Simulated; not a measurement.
Species: As4+. Configuration: [Ar] 3d10 4s1 (the NIST ground configuration). Method: scalar-relativistic Kohn-Sham, r2SCAN, spin-polarised, spherical densities, finite nucleus; open shells are filled with parallel spins first; meta-GGA in the generalised Kohn-Sham scheme; Fermi nuclear charge, rms radius 4.0968 fm; computed with a radial shooting solver on a logarithmic mesh with Libxc functionals.

Unscreened Slater integrals over Kohn-Sham orbitals (cm^-1). They are taken over the spin-up orbitals.

integral    value
F0(4s,4s)  117780
F0(4s,3d)  147990
G2(4s,3d)   14925
F0(4s,3p)  149380
G1(4s,3p)   10796
F0(4s,3s)  149830
G0(4s,3s)  7922.5
F0(3d,3d)  302430
F2(3d,3d)  143020
F4(3d,3d)   89601
F0(3d,3p)  310620
F2(3d,3p)  148550
G1(3d,3p)  181270
G3(3d,3p)  111540
F0(3d,3s)  314910
G2(3d,3s)  138250
F0(3p,3p)  321940
F2(3p,3p)  161350
F0(3p,3s)  326290
G1(3p,3s)  215970
F0(3s,3s)  331090

Cost: the run behind this took 0.14 s of wall time on one thread of Arm Neoverse V2. The host was shared with other jobs, which can slow a run.
